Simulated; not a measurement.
Results of a calculation; reference values are marked as such.
Excited configurations of Es I: one electron is placed in a higher orbital outside [Rn] 5f11 7s1. The ground configuration is [Rn] 5f11 7s2. Code: a radial shooting solver on a logarithmic mesh with Libxc functionals. Model: non-relativistic Kohn-Sham, PBE, spin-polarised, spherical densities, point nucleus; open shells are filled with parallel spins first (spin-orbit coupling, left out, can overturn this in heavy ions); relativity is left out, which matters for an element this heavy. Excitation = E - E(ground); binding = E(ion) - E, where the ion is the core of charge +1; n* = 1/sqrt(2 binding) in atomic units, and the quantum defect is n - n*.

| outer orbital | excitation (eV) | binding (eV) | n* | quantum defect | eigenvalue (eV) | <r> (bohr) |
|---|---|---|---|---|---|---|
| 6d | 0.683 | 4.633 | 1.714 | 4.286 | -1.680 | 3.513 |
| 6f | 4.321 | 0.995 | 3.698 | 2.302 | -0.465 | 15.93 |
| 7p | 1.531 | 3.785 | 1.896 | 5.104 | -2.081 | 5.708 |
| 7d | 3.722 | 1.593 | 2.922 | 4.078 | -0.792 | 10.97 |

Estimate the row for 7f.

Answer. excitation (eV) 4.595; binding (eV) 0.721; n* 4.345; quantum defect 2.655; eigenvalue (eV) -0.401; <r> (bohr) 26.60. The Delta-SCF ionisation energy is 5.316 eV (NIST Atomic Spectra Database: 6.368 eV, measured). Self-interaction in the functional shifts the binding energies and quantum defects, so they are the method's values and not measured ones. Relativity is left out here, which matters for elements this heavy. Open shells are spherical and high-spin; term and fine-structure splittings are not resolved.

Cost: 7 timed runs behind this took 0.25 to 0.5 s of wall time each (median 0.29 s), on one thread (processor not recorded).
